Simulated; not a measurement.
Ac+, 88 electrons, occupied as [Rn] 7s2. All-electron calculation, scalar-relativistic Kohn-Sham, r2SCAN, spin-polarised, spherical densities, finite nucleus; meta-GGA in the generalised Kohn-Sham scheme; Fermi nuclear charge, rms radius 5.6697 fm. Program: a radial shooting solver on a logarithmic mesh with Libxc functionals.

Radial electron density D(r) = 4 pi r^2 rho(r):

```
   r/bohr * D(r) (the largest magnitude, 172, reaches the edge; | marks zero)
 0.000662 |  *
0.0009116 |    *
 0.001245 |       *
 0.001715 |           *
 0.002362 |                *
 0.003227 |                       *
 0.004444 |                              *
  0.00612 |                                    *
 0.008427 |                                        *
  0.01151 |                                       *
  0.01586 |                                   *
  0.02183 |                                    *
  0.02983 |                                             *
  0.04108 |                                                      *
  0.05657 |                                                  *
   0.0779 |                                           *
   0.1064 |                                                 *
   0.1466 |                                                *
   0.2018 |                                *
   0.2757 |                                   *
   0.3797 |                               *
   0.5229 |              *
   0.7202 |          *
   0.9839 |      *
    1.355 |  *
    1.866 | *
    2.549 |*
     3.51 *
    4.834 *
    6.657 *
    9.095 *
```

D(r) has 4 maxima, at r = 0.00913, 0.0445, 0.124, 0.308 bohr, and minima at 0.0182, 0.0785, 0.220 bohr, inside which lie 1.85, 10.89, 30.13 electrons.

Run time: the run behind this took 0.23 s on one thread (processor not recorded).
